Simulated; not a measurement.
`F[Si](F)(Cl)[SiH](Cl)Cl` + `C[CH2][GeH3]` → `Cl[SiH](Cl)C[CH2][GeH3]` + `F[SiH](F)Cl`  (formal exchange of groups at the Si–Si bond)

Computed with an electronic-structure code on PBE0-D4/def2-TZVP structures; ΔE is electronic, products minus reactants. CCSD(T)/CBS adds triple-zeta CCSD(T) − MP2 to the extrapolated MP2 energy (def2 sets, frozen cores). This one scheme is used for every species. DFT in def2-TZVPP. B3LYP here is the variant with VWN-RPA as its local correlation; programs differ in this. HSE06 is defined as in plane-wave codes. For Ge outer-core shells are correlated without core-valence functions, which leaves a few kJ/mol of doubt a bond. Scalar relativity is left out up to krypton. Each species was taken in one conformer, which may not be the lowest.

`F[Si](F)(Cl)[SiH](Cl)Cl`:

Z-matrix (Å, degrees):
```
Si
F 1 1.582
Cl 1 2.023 2 108.8
F 1 1.582 2 106.9 3 -117.3
Si 1 2.337 2 110.6 3 122.1
Cl 5 2.041 1 107.4 2 179.8
Cl 5 2.041 1 107.4 2 -61.3
H 5 1.478 1 114.1 2 59.3
```

`C[CH2][GeH3]`:

Cartesian coordinates in Å:
```
C -1.170 0.234 -0.811
C 0.045 -0.601 -0.433
Ge 1.075 0.169 1.046
H -0.883 1.242 -1.123
H -1.725 -0.218 -1.637
H -1.862 0.339 0.029
H 0.721 -0.712 -1.286
H -0.254 -1.611 -0.139
H 0.187 0.295 2.299
H 1.575 1.576 0.665
H 2.292 -0.710 1.390
```

`Cl[SiH](Cl)C[CH2][GeH3]`:

Cartesian coordinates in Å:
```
Cl 1.080 0.119 3.545
Si 1.072 -0.144 1.514
Cl 1.899 -1.966 1.067
C -0.687 -0.091 0.911
C -0.910 -0.506 -0.543
Ge -0.061 0.649 -1.888
H 1.951 0.890 0.933
H -1.262 -0.733 1.588
H -1.044 0.931 1.091
H -1.980 -0.515 -0.767
H -0.549 -1.524 -0.710
H -0.546 0.254 -3.292
H 1.471 0.517 -1.832
H -0.435 2.119 -1.616
```

`F[SiH](F)Cl`:

Cartesian coordinates in Å:
```
F -0.734 0.301 1.379
Si 0.073 0.044 0.049
F 0.066 1.384 -0.781
Cl -0.857 -1.395 -1.017
H 1.452 -0.334 0.370
```

Problem. Is it downhill or uphill in electronic energy at CCSD(T)/CBS, and by how much? (Best estimate.)

Solution. Computed: Downhill: ΔE = -0.24 eV.

Problem. What do these levels give: PBE0-D4, r2SCANh-D4, HSE06-D4, BHLYP-D4, B2PLYP, PBE-QIDH, revPBE, B3LYP, CAM-B3LYP, HF/def2-QZVPP, MP2/def2-QZVPP, HF/CBS(def2)? (An estimate is asked.)

Solution. The program gave: PBE0-D4 -0.11, r2SCANh-D4 -0.17, HSE06-D4 -0.11, BHLYP-D4 -0.19, B2PLYP -0.20, PBE-QIDH -0.23, revPBE 0.01, B3LYP -0.11, CAM-B3LYP -0.18, HF/def2-QZVPP -0.23, MP2/def2-QZVPP -0.32, HF/CBS(def2) -0.23 eV.

Largest T1 diagnostic among the species: 0.011.

From PBE to PBE0 (25 % exact exchange), in def2-TZVPP and without D4, ΔE moves by −0.07 eV. In def2-TZVPP, CCSD(T) changes the Hartree–Fock value by −0.04 eV (the triples alone add −0.00 eV) and MP2 changes it by −0.11 eV.

Wall-clock times of runs on species here (5 to 14 atoms): BHLYP-D4/def2-TZVPP single point (4 runs), 2 to 4.1 s each on 2 to 4 threads, plus one NVIDIA H100 GPU for 2 of the runs; r2SCANh-D4/def2-TZVPP single point (4 runs), 3.3 to 7 s each on 2 to 4 threads, plus one NVIDIA H100 GPU for 2 of the runs; HSE06-D4/def2-TZVPP single point, 3.8 s on 2 threads; CCSD(T)/def2-TZVPP single point (4 runs), 13 to 76 s each on 2 to 4 threads, plus one NVIDIA H100 GPU for 2 of the runs; PBE0-D4/def2-TZVP relaxation (4 runs), 13 to 30 s each on 2 to 4 threads, plus one NVIDIA H100 GPU for 2 of the runs; PBE0-D4/def2-TZVP vibrational analysis (3 runs), 52 to 96 s each on 2 to 4 threads, plus one NVIDIA H100 GPU for one of the runs. The processor was Arm Neoverse V2 (where recorded). Some hosts and some GPUs were shared, and the program was a development build.
